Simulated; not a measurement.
Values are calculated unless marked as measured or tabulated.
Fl11+, 103 electrons, occupied as [Rn] 5f(5/2: 6, 7/2: 7) 6d(3/2: 4, 5/2: 0) (not the ground configuration).

Level of theory: Dirac Kohn-Sham, PBE, spin-unpolarised, spherical densities, finite nucleus; Fermi nuclear charge, rms radius 6.1 fm (estimated from 0.836 A^(1/3) + 0.57 fm) (a radial shooting solver on a logarithmic mesh with Libxc functionals).

Energy parts (eV):
| part | energy |
|---|---|
| total | -1352713.79 |
| kinetic | 1972413.76 |
| electron-nucleus | -3765804.44 |
| Hartree | 460337.01 |
| exchange-correlation | -19660.13 |

Orbitals (lengths in bohr, moments of r in powers of bohr; <r^-3> diverges for s and p1/2):
orbital  occ.  eigenvalue (eV)  <r^-3>  <1/r>       <r>  small-component weight
1s1/2       2        -201100.7       -  194.8  0.009488                2.15e-01
2s1/2       2        -41365.56       -  52.58   0.03887                5.35e-02
2p1/2       2        -40414.21       -  53.62   0.02992                5.44e-02
2p3/2       4        -28401.14   79450  29.37   0.04369                4.04e-02
3s1/2       2        -11261.79       -  18.30    0.1034                1.88e-02
3p1/2       2        -10773.66       -  18.45   0.09523                1.90e-02
3p3/2       4        -7860.370   21790  12.00    0.1198                1.48e-02
3d3/2       4        -7074.003    3954  11.90    0.1020                1.47e-02
3d5/2       6        -6588.124    2586  10.98    0.1085                1.39e-02
4s1/2       2        -3373.280       -  7.753    0.2219                7.37e-03
4p1/2       2        -3129.138       -  7.710    0.2169                7.32e-03
4p3/2       4        -2294.003    6450  5.525    0.2615                5.72e-03
4d3/2       4        -1910.030    1149  5.357    0.2526                5.48e-03
4d5/2       6        -1777.866   723.2  5.029    0.2642                5.16e-03
4f5/2       6        -1274.808   198.0  4.819    0.2432                4.80e-03
4f7/2       8        -1235.677   178.6  4.697    0.2487                4.67e-03
5s1/2       2        -1020.975       -  3.586    0.4373                2.83e-03
5p1/2       2        -909.9270       -  3.495    0.4430                2.73e-03
5p3/2       4        -666.7469    1876  2.652    0.5285                2.08e-03
5d3/2       4        -503.5274   305.2  2.456    0.5553                1.84e-03
5d5/2       6        -469.2710   188.3  2.322    0.5799                1.71e-03
6s1/2       2        -329.2618       -  1.648    0.8666                9.13e-04
6p1/2       2        -286.7077       -  1.553    0.9104                8.30e-04
5f5/2       6        -274.6480   40.12  1.985    0.6523                1.30e-03
5f7/2       7        -266.9562   35.68  1.937    0.6663                1.26e-03
6p3/2       4        -227.7058   448.4  1.220     1.089                6.04e-04
6d3/2       4        -172.4518   62.13  1.053     1.241                4.67e-04
6d5/2       0        -165.5019   38.52  1.006     1.291                4.37e-04

The highest occupied level is 6d3/2 at -172.45 eV. Summed over all electrons, <r^2> = 30.51 bohr^2, which gives a Langevin (diamagnetic) susceptibility term of -24.2 x 10^-6 cm^3/mol. The electron density at the nucleus is 4.196e+07 e/bohr^3.

The calculation behind this took 0.15 s on one thread (processor not recorded).
